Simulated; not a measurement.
The numbers below are computed, except where a source is named.
All-electron atom: Ni+ in [Ar] 3d9. Level of theory: scalar-relativistic Kohn-Sham, PBE, spin-unpolarised, spherical densities, point nucleus (a radial shooting solver on a logarithmic mesh with Libxc functionals).

Normalised radial functions P(r) = r R(r), r in bohr:

```
   r/bohr * 1s, o 3d, + 4s (the largest magnitude, 3.86, reaches the edge; | marks zero, & curves that meet)
 0.002708                             &    *
 0.003583                             &      *
 0.004741                             &        *
 0.006273                             &          *
   0.0083                             &             *
  0.01098                             o+               *
  0.01453                             o+                  *
  0.01923                             o+                     *
  0.02544                             o+                        *
  0.03366                             o+                         *
  0.04453                             o+                        *
  0.05892                             &                      *
  0.07796                             &                 *
   0.1032                            +|o          *
   0.1365                            +|o    *
   0.1806                            +| o*
   0.2389                            +|* o
   0.3162                             &   o
   0.4183                             *+    o
   0.5535                             * +    o
   0.7265                             *+     o
   0.9613                             &     o
    1.272                           + *    o
    1.683                         +   *  o
    2.227                        +    * o
    2.946                         +   *o
    3.898                          +  *o
    5.158                            +&
    6.824                             &
    9.029                             &
    11.95                             &
```

1s: eigenvalue -8215.6 eV, 0 radial nodes, <r> = 0.0541 bohr, 90 % of the charge inside 0.0966 bohr. 3d: eigenvalue -12.963 eV, 0 radial nodes, <r> = 1.07 bohr, 90 % of the charge inside 1.93 bohr. 4s (empty): eigenvalue -11.531 eV, 3 radial nodes at r = 0.0700, 0.292, 0.924 bohr, <r> = 2.67 bohr, 90 % of the charge inside 4.04 bohr.

The calculation behind this needed 0.08 s of wall time on one thread (processor not recorded).
